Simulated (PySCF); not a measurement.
C3H13AlSi2, SMILES C[SiH2][SiH2][Al]([CH3])[CH3] (GFN2-xTB optimised geometry):

```
19

Si     0.397    -1.018     0.000
C     -0.154    -1.815     1.638
Si    -0.552     1.113     0.000
Al    -0.662     1.942     2.286
C      0.965     1.728     3.424
C     -2.257     2.821     3.107
H      0.018    -1.950    -1.073
H      1.868    -1.018     0.000
H      0.354    -2.754     1.833
H     -1.223    -2.017     1.634
H      0.046    -1.150     2.478
H     -1.868     1.026    -0.688
H      0.216     1.950    -0.957
H      1.796     1.243     2.895
H      0.782     1.130     4.326
H      1.349     2.691     3.784
H     -2.661     2.247     3.951
H     -3.089     2.968     2.407
H     -2.013     3.812     3.512
```

Calculation: PBE0/def2-SVP run with PySCF.

What are the frontier orbital energies and the dipole moment?

HOMO-2 -8.16 eV, HOMO-1 -7.82 eV, HOMO -7.20 eV, LUMO -1.56 eV, LUMO+1 0.00 eV; dipole moment 1.57 D.

On the same geometry PySCF with PBE/def2-SVP gives HOMO-2 -6.94 eV, HOMO-1 -6.54 eV, HOMO -6.11 eV, LUMO -2.28 eV, LUMO+1 -0.75 eV; dipole moment 1.62 D.

Meta-Löwdin charges at PBE0/def2-SVP: Si1 0.39, C2 -0.53, Si3 -0.04, Al4 0.66, C5 -0.60, C6 -0.59, H7 -0.09, H8 -0.09, H9 0.12, H10 0.11, H11 0.11, H12 -0.06, H13 -0.05, H14 0.11, H15 0.11, H16 0.12, H17 0.12, H18 0.11, H19 0.12.
